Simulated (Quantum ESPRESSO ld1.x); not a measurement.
The numbers below are computed, except where a source is named.
All-electron atom: the lawrencium ion Lr+ in [Rn] 5f14 7s2 (the NIST ground configuration). Code: ld1.x of Quantum ESPRESSO 7.5. Model: scalar-relativistic Kohn-Sham, LDA (Slater exchange, Perdew-Zunger correlation), spin-polarised, spherical densities, point nucleus.

Unscreened Slater integrals over Kohn-Sham orbitals (cm^-1). They are taken over the spin-up orbitals.

integral,value
"F0(7s,7s)",62884
"F0(7s,5f)",79862
"G3(7s,5f)",3996.7
"F0(7s,6p)",76786
"G1(7s,6p)",8722.3
"F0(7s,6s)",78815
"G0(7s,6s)",2997.3
"F0(5f,5f)",202350
"F2(5f,5f)",99948
"F4(5f,5f)",65275
"F6(5f,5f)",47962
"F0(5f,6p)",151730
"F2(5f,6p)",63757
"G2(5f,6p)",38884
"G4(5f,6p)",28952
"F0(5f,6s)",180560
"G3(5f,6s)",53868
"F0(6p,6p)",131570
"F2(6p,6p)",71664
"F0(6p,6s)",145910
"G1(6p,6s)",86732
"F0(6s,6s)",168740

Timing: the run behind this took 1.6 s of wall time on one thread (processor not recorded).
